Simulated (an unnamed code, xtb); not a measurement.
**Isomers of C5H4O4 in order of energy**

7 gas-phase structures of C5H4O4, from a drawn sample of its isomers (lower ones may exist). Each was relaxed with GFN2-xTB; where two conformers were screened, the lower at r2SCAN-D4/def2-SVP is listed:

A. `O=COC1=CCC(=O)O1`, a singlet
B. `O=COC1=CCOC1=O`, a singlet
C. `O=C(O)C1=CCOC1=O`, a singlet
D. `CC1=COC(=O)OC1=O`, a singlet
E. `O=C1OC2=C(OCC2)O1`, a singlet
F. `O=C1CC=C(C(=O)O)O1`, a singlet
G. `COC1=CC(=O)OC1=O`, a singlet

Problem. Make a reasoned guess at their ranking by r2SCAN-D4/def2-SVP single-point energy.

Solution. Calculated order at r2SCAN-D4/def2-SVP: D (0.0), C (1.8), F (3.0), G (11.8), B (16.2), A (18.9), E (40.3) kcal/mol. CCSD(T)/def2-SVP + ΔMP2/def2-TZVPP after further relaxation puts C lowest instead.

Energies above the lowest of each column, in kcal/mol; the last columns are at PBE0-D3(BJ)/def2-SVP geometries and were run for some of them only (a dash: not run or not comparable):

```csv
structure,GFN2-xTB,HF/STO-3G,r2SCAN-D4/def2-SVP,PBE0-D3(BJ)/def2-SVP,CCSD(T)/def2-SVP + ΔMP2/def2-TZVPP
D,0.0,7.0,0.0,0.0,2.6
C,13.7,16.1,1.8,1.0,0.0
F,10.1,14.7,3.0,1.8,1.3
G,17.4,13.4,11.8,12.4,–
B,17.8,21.0,16.2,15.2,–
A,15.6,15.4,18.9,–,–
E,6.2,0.0,40.3,–,–
```

CCSD(T)/def2-SVP + ΔMP2/def2-TZVPP puts C lowest of those it was run on; GFN2-xTB picks D, HF/STO-3G picks E, r2SCAN-D4/def2-SVP picks D, PBE0-D3(BJ)/def2-SVP picks D. CCSD(T)/def2-SVP + ΔMP2/def2-TZVPP orders those it was run on as C (0.0), F (1.3), D (2.6) kcal/mol. Some further structures that were screened fall inside this span and aren't listed. Flexible structures stand in one conformer each, not always the lowest. C keeps a small imaginary mode. Frequencies (GFN2-xTB) were run for C, D, F alone. ΔMP2 is the change of the MP2 energy from the smaller to the larger basis.

Over these structures GFN2-xTB departs from r2SCAN-D4/def2-SVP by 9.8 kcal/mol on average once a common shift is removed. The r2SCAN-D4/def2-SVP energy: about 2.6 s on a shared host (unnamed code).

Hardware for the timed runs behind this: 4 threads of Arm Neoverse V1. The machines were shared, and the unnamed code was a development build.
